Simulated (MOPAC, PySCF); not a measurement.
Isomers of C2H6OSi. Gas-phase values, no solvent. One relaxed conformer stands for each flexible species; it need not be the lowest. Strings in code marks are SMILES.

Quantity: vertical ionisation energy (energy after one electron is removed minus that of the parent at the parent's geometry), in eV.

Level 1: B3LYP-D3(BJ)/def2-TZVP (PySCF)
Level 2: PBE-D3(BJ)/def2-TZVP // B3LYP-D3(BJ)/def2-TZVP (PySCF)
Level 3: minus the HOMO energy of PM7 // B3LYP-D3(BJ)/def2-TZVP (MOPAC)
Level 4: minus the HOMO energy of SVWN5/6-31G* // B3LYP-D3(BJ)/def2-TZVP (PySCF)

```json
[
 {"species": "`C[Si](C)=O`", "level 1": "9.70", "level 2": "9.55", "level 3": "[?]", "level 4": "5.87"},
 {"species": "`CC(O)=[SiH2]` (Si–C–O–H torsion 17°)", "level 1": "7.74", "level 2": "[?]", "level 3": "8.36", "level 4": "[?]"},
 {"species": "`C=CO[SiH3]` (C–C–O–Si torsion 180°)", "level 1": "9.17", "level 2": "9.02", "level 3": "[?]", "level 4": "5.52"},
 {"species": "`O=CC[SiH3]` (O–C–C–Si torsion 97°)", "level 1": "9.84", "level 2": "9.58", "level 3": "10.18", "level 4": "[?]"},
 {"species": "`C1OC[SiH2]1`", "level 1": "9.59", "level 2": "9.33", "level 3": "[?]", "level 4": "5.39"},
 {"species": "`C/C=[SiH]/O` (C–Si–O–H torsion 0°)", "level 1": "7.81", "level 2": "7.77", "level 3": "8.96", "level 4": "4.58"},
 {"species": "`C[C@@H]1O[SiH2]1`", "level 1": "9.56", "level 2": "9.39", "level 3": "[?]", "level 4": "6.02"},
 {"species": "`C=[Si](C)O` (C–Si–O–H torsion 0°)", "level 1": "7.97", "level 2": "7.96", "level 3": "[?]", "level 4": "4.58"}
]
```

Problem. Some entries are withheld; supply them.

Solution. 
- `C[Si](C)=O`, level 3: 10.54
- `CC(O)=[SiH2]` (Si–C–O–H torsion 17°), level 2: 7.68
- `CC(O)=[SiH2]` (Si–C–O–H torsion 17°), level 4: 4.67
- `C=CO[SiH3]` (C–C–O–Si torsion 180°), level 3: 9.71
- `O=CC[SiH3]` (O–C–C–Si torsion 97°), level 4: 5.63
- `C1OC[SiH2]1`, level 3: 9.91
- `C[C@@H]1O[SiH2]1`, level 3: 10.32
- `C=[Si](C)O` (C–Si–O–H torsion 0°), level 3: 9.26
